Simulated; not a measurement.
Geometry (Å), basis STO-3G:
```xyz
2

K      0.00000     0.00000    -0.96564
F      0.00000     0.00000     2.03857
```

Output of a run of the program:

```
WARN dft: RAYON_NUM_THREADS=1 ignored (pool sized by the plan → 1); use --threads N
Functional definition: PBE0
integrals: 0.01 GiB planned
224 factors; integrals over basis functions are off by at most 7.2e-5 eV
mean field: 0.08 GiB planned
mean field evaluation 1: about -18790.0535 eV, gradient 2.1e1 eV
mean field evaluation 2: about -18505.8041 eV, gradient 6.8e1 eV
mean field evaluation 4: about -18818.6351 eV, gradient 2.0e1 eV
mean field evaluation 8: about -18823.0886 eV, gradient 4.0e-1 eV
mean field evaluation 16: about -18823.0938 eV, gradient 2.3e-5 eV
mean field -18823.09375297 eV, -691.7359366706 hartree, gradient 2.3e-5 eV, S^2 0.750742; 1 other end points of the search recorded, 0 dependent functions left out
reference -18823.09377274 eV, -691.7359373969 hartree; 14, 13 occupied and 4, 5 virtual orbitals, 224 factors
Total energy: -18823.09377274 eV, -691.7359373969 hartree
```

Question: Write an input that produces this run.

Answer: One answer among several that fit: 
Input:
```yaml
crystal:
  periodic: [false, false, false]
  atoms:
    - {symbol: K, position_ang: [-0.00000000, -0.00000000, -0.96563690]}
    - {symbol: F, position_ang: [0.00000000, 0.00000000, 2.03856679]}
basis:
  gaussian:
    orbitals: STO-3G
hamiltonian:
  xc: {name: PBE0}
total_charge: 1
magnetization: {spin_polarized: true, initial_magnetization: 1}
```
